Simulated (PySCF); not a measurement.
Vertical excitations of a molecule C3H6N2Si from TDDFT-ωB97X/def2-SVPD (PySCF), as energy in eV (oscillator strength): 3.74 (0.000), 4.35 (0.002), 5.46 (0.083), 7.01 (0.000), 7.23 (0.032), 7.23 (0.002), 7.45 (0.022), 7.57 (0.022), 7.70 (0.001), 7.76 (0.115). Lowest triplet (TDA): 3.30 eV. Geometry: PBE0-D3(BJ)/def2-SVP. One conformer was computed; it need not be the lowest.

Which molecule gave these data?
A) N#C/C=N\C[SiH3]
B) C1=NC=NC[SiH2]1
C) C1=NC[SiH2]N=C1
D) CC1=NC=N[SiH2]1

D, CC1=NC=N[SiH2]1
